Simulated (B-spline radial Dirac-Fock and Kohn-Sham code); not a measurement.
**X-ray scattering factor of F⁻**

System: F⁻ in the configuration [He] 2s2 2p6, inside a Watson sphere of charge +1 and radius 1.131 Å (a model of the Madelung potential; inside it an electron's potential energy is lowered by 12.7 eV).

Calculated with a B-spline atomic structure program, using configuration-average Dirac-Fock orbitals. f₀ is the Fourier transform of the spherical electron density, S the Waller-Hartree incoherent function, and s = sin θ/λ.

| s (Å⁻¹) | f₀ | S |
| --- | --- | --- |
| 0 | 10.000 | 0.000 |
| 0.05 | 9.743 | 0.342 |
| 0.1 | 9.043 | 1.216 |
| 0.15 | 8.074 | 2.312 |
| 0.2 | 7.017 | 3.397 |
| 0.25 | 6.006 | 4.373 |
| 0.3 | 5.111 | 5.213 |
| 0.35 | 4.356 | 5.916 |
| 0.4 | 3.738 | 6.489 |
| 0.45 | 3.241 | 6.948 |
| 0.5 | 2.847 | 7.309 |
| 0.6 | 2.291 | 7.816 |
| 0.7 | 1.947 | 8.141 |
| 0.8 | 1.731 | 8.369 |
| 0.9 | 1.587 | 8.547 |
| 1 | 1.482 | 8.700 |
| 1.1 | 1.398 | 8.838 |
| 1.2 | 1.323 | 8.964 |
| 1.4 | 1.185 | 9.189 |
| 1.6 | 1.052 | 9.378 |
| 1.8 | 0.926 | 9.529 |
| 2 | 0.807 | 9.648 |
| 2.5 | 0.562 | 9.834 |
| 3 | 0.388 | 9.922 |
| 3.5 | 0.269 | 9.963 |
| 4 | 0.189 | 9.982 |
| 5 | 0.099 | 9.995 |
| 6 | 0.055 | 9.998 |

f₀ starts at the number of electrons, 10, and has fallen to half at s ≈ 0.31 Å⁻¹. The sum of ⟨r²⟩ over the electrons is 14.32 bohr².
